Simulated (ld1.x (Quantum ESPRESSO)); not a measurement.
Pseudopotential generation for zirconium: PAW, PBE, fully relativistic.

ld1.x (Quantum ESPRESSO) 7.5 was run on this input:

```
&input
   title='Zr', zed=40., rel=2, dft='PBE', iswitch=3,
   config='[Kr] 4d2 5s2 5p0', rel_dist='average',
   nld=5, rlderiv=2.25, eminld=-6.0, emaxld=5.0, deld=0.02
 /
 &inputp
   pseudotype=3, lpaw=.true., tm=.true., lloc=-1, rcloc=1.45,
   nlcc=.true., new_core_ps=.true.,
   which_augfun='BESSEL', rmatch_augfun=1.05,
   file_pseudopw='Zr.UPF', file_wfcaegen='ae.wfc', file_wfcncgen='nc.wfc', file_beta='beta', file_chi='chi', file_wfcusgen='us.wfc'
 /
6
4S  1  0   2.00   0.00  1.85  2.05  0.0
5S  2  0   2.00   0.00  1.85  2.05  0.0
4P  2  1   6.00   0.00  1.80  2.05  0.0
5P  3  1   0.00   0.00  1.80  2.05  0.0
4D  3  2   2.00   0.00  1.25  1.70  0.0
4D  3  2   0.00   2.00  1.25  1.70  0.0
 &test
   configts(1)='4s2 4p6 4d2 5s2 5p0'
 /
```

Command:

```bash
ld1.x < Zr.in > Zr.out
```

The program printed (shortened: banner, matrices, multipoles, cross overlaps and the repeated all-electron block are left out):

```
[... start of the log left out ...]
     Speed at rcutus      0.340 a.u.,  v/c =  0.002481,  (v/c)^2 = -0.00000615

     Wfc 4P LC norm =  0.99981507 SC norm =  0.00018341 missing  0.00000151
     Speed at rcutus      0.303 a.u.,  v/c =  0.002211,  (v/c)^2 = -0.00000489

     Wfc 5P LC norm =  0.99998556 SC norm =  0.00001297 missing  0.00000146
     Speed at rcutus      0.203 a.u.,  v/c =  0.001484,  (v/c)^2 =  0.00000220

     Wfc 5P LC norm =  0.99998626 SC norm =  0.00001089 missing  0.00000285
     Speed at rcutus      0.176 a.u.,  v/c =  0.001281,  (v/c)^2 =  0.00000164

     Wfc 4D LC norm =  0.99992193 SC norm =  0.00007786 missing  0.00000021
     Speed at rcutus      1.138 a.u.,  v/c =  0.008304,  (v/c)^2 =  0.00006896

     Wfc 4D LC norm =  0.99992359 SC norm =  0.00006862 missing  0.00000779
     Speed at rcutus      1.133 a.u.,  v/c =  0.008270,  (v/c)^2 =  0.00006839
      Wfc-us  4S rcutus= 2.036  Estimated cut-off energy=    13.35 Ry
      Wfc-us  5S rcutus= 2.036  Estimated cut-off energy=    27.17 Ry
      Wfc-us  4P rcutus= 2.036  Estimated cut-off energy=    20.33 Ry
      Wfc-us  4P rcutus= 2.036  Estimated cut-off energy=    20.24 Ry
      Wfc-us  5P rcutus= 2.036  Estimated cut-off energy=    37.09 Ry
      Wfc-us  5P rcutus= 2.036  Estimated cut-off energy=    36.54 Ry
      Wfc-us  4D rcutus= 1.709  Estimated cut-off energy=    38.20 Ry
      Wfc-us  4D rcutus= 1.709  Estimated cut-off energy=    38.16 Ry
      Wfc-us  4D rcutus= 1.709  Estimated cut-off energy=    45.91 Ry
      Wfc-us  4D rcutus= 1.709  Estimated cut-off energy=    45.67 Ry

     Required augmentation: BESSEL   radius:    1.050000
     Suggested rho cutoff for augmentation:  87.86 Ry

 %%%%%%%%%%%%%%%%%%%%%%%%%%%%%%%%%%%%%%%%%%%%%%%%%%%%%%%%%%%%%%%%%%%%%%%%%%%%%%
     Error in routine new_paw_hamiltonian (1):
     negative rho
 %%%%%%%%%%%%%%%%%%%%%%%%%%%%%%%%%%%%%%%%%%%%%%%%%%%%%%%%%%%%%%%%%%%%%%%%%%%%%%

     stopping ...
```

The run stopped because the spherical valence density built from the smooth waves and the augmentation charge turned negative at some radius.

The run took about 0.2 s on one core of a shared server CPU.
